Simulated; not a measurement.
Valence configurations of the neptunium ion Np+ (all share [Rn]). Calculated with a radial shooting solver on a logarithmic mesh with Libxc functionals: Dirac Kohn-Sham, PBE, spin-unpolarised, spherical densities, finite nucleus; open shells fill j = l - 1/2 first; Fermi nuclear charge, rms radius 5.7436 fm. Energies are relative to 5f4 6d1 7s1; eigenvalues in eV.

| valence | E (eV) | e(5f5/2) | e(6d3/2) | e(7p1/2) | e(7s1/2) |
|---|---|---|---|---|---|
| 5f5 7s1 | -1.295 | -7.473 | - | - | -8.774 |
| 5f4 6d0.5 7s1.5 | -0.573 | -11.165 | -8.614 | - | -9.693 |
| 5f4 6d1 7s1 | 0.000 | -10.447 | -8.142 | - | -9.354 |
| 5f4 7s1.5 7p0.5 | 0.658 | -12.389 | - | -6.831 | -10.318 |
| 5f4 6d2 | 1.337 | -9.110 | -7.257 | - | - |
| 5f4 6d1 7s0.5 7p0.5 | 1.651 | -10.926 | -8.514 | -6.324 | -9.641 |
| 5f4 7s1 7p1 | 2.409 | -12.859 | - | -7.071 | -10.586 |
| 5f4 6d1 7p1 | 3.316 | -11.399 | -8.877 | -6.577 | - |
| 5f3 6d2 7s1 | 3.418 | -13.751 | -9.177 | - | -9.876 |
| 5f2 6d3 7s1 | 9.226 | -17.272 | -10.198 | - | -10.329 |

NIST lists [Rn] 5f4 6d1 7s1 as the ground configuration; this level of theory puts 5f5 7s1 lower, by 1.295 eV. The energies are those of spherical spin-averaged densities, not of single terms.

Run times: 10 timed runs behind this needed 0.22 to 0.24 s of wall time each (median 0.23 s), on one thread (processor not recorded).
